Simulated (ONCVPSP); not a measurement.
Pseudopotential generation for indium (In): ONCV, PBE, fully relativistic.

The input file (ONCVPSP 4.0.1):

```
# ATOM AND REFERENCE CONFIGURATION
# atsym  z   nc   nv     iexc    psfile
  In 49.00    8    3        4      upf
#
#   n    l    f
    1    0    2.00
    2    0    2.00
    2    1    6.00
    3    0    2.00
    3    1    6.00
    3    2   10.00
    4    0    2.00
    4    1    6.00
    4    2   10.00
    5    0    2.00
    5    1    0.50
#
# PSEUDOPOTENTIAL AND OPTIMIZATION
# lmax
    2
#
#   l,   rc,      ep,       ncon, nbas, qcut
    0    2.20    0.00    4    8    3.90
    1    2.85    0.00    5    9    2.90
    2    1.50    0.00    4    9   12.00
#
# LOCAL POTENTIAL
# lloc, lpopt,  rc(5),   dvloc0
    4    1    1.00    1.00
#
# VANDERBILT-KLEINMAN-BYLANDER PROJECTORs
# l, nproj, debl
    0    2    1.10
    1    2    1.10
    2    2    3.30
#
# MODEL CORE CHARGE
# icmod, fcfact, rcfact
    0    0.00    0.00
#
# LOG DERIVATIVE ANALYSIS
# epsh1, epsh2, depsh
   -2.00    5.00    0.02
#
# OUTPUT GRID
# rlmax, drl
    6.00    0.01
#
# TEST CONFIGURATIONS
# ncnf
    4
# nvcnf
#   n    l    f
    3
    4    2   10.00
    5    0    2.00
    5    1    1.00
#
    3
    4    2   10.00
    5    0    2.00
    5    1    0.00
#
    3
    4    2   10.00
    5    0    1.00
    5    1    0.00
#
    3
    4    2    9.00
    5    0    0.00
    5    1    0.00
#
```

Command:

```bash
oncvpspr.x < In.dat > In.out
```

Output (shortened: citation, most of the input echo, consistency checks and plot data are left out):

```
ONCVPSP  (Optimized Norm-Conservinng Vanderbilt PSeudopotential)
relativistic version 4.0.1

#   n    l    f        energy (Ha)
    1    0    2.00    -1.0194367D+03
    2    0    2.00    -1.5270447D+02
    2    1    6.00    -1.3465976D+02    -1.4240937D+02
    3    0    2.00    -2.9082438D+01
    3    1    6.00    -2.3529108D+01    -2.4928907D+01
    3    2   10.00    -1.5898893D+01    -1.6185668D+01
    4    0    2.00    -4.5225885D+00
    4    1    6.00    -2.9224226D+00    -3.1666975D+00
    4    2   10.00    -7.9965550D-01    -8.3126986D-01
    5    0    2.00    -4.1861308D-01
    5    1    0.50    -1.9105949D-01    -2.0432174D-01

Reference configufation results
  iterations    23
  all-electron total energy (Ha)   -5.88314302D+03

Begin loop to  construct optimized pseudo wave functions
and semi-local pseudopoentials for all angular momenta

   Wellstate for l =  0  n =  6 kap= -1
     eigenvalue =   0.6814
     asymptotic potential =   1.1814
     half-point radius =  3.7717

Calculating optimized projector #   1

 for l=   0

    Fraction of norm inside rc  0.391678
    Optimizing pswf for qcut=   3.90 a_B^-1,  ecut=   7.62 Ha
    Residual kinetic energy error=  5.72D-05 Ha
 ERROR pspot:  first pseudo wave function has node,          program will stop
 ERROR pspot: try changing psp parameters for this l
```

The run stopped because the optimised pseudo-wave of the first projector has a node, so the radial equation cannot be inverted for a potential.

The run took about 0.36 s on one core of a shared server CPU.
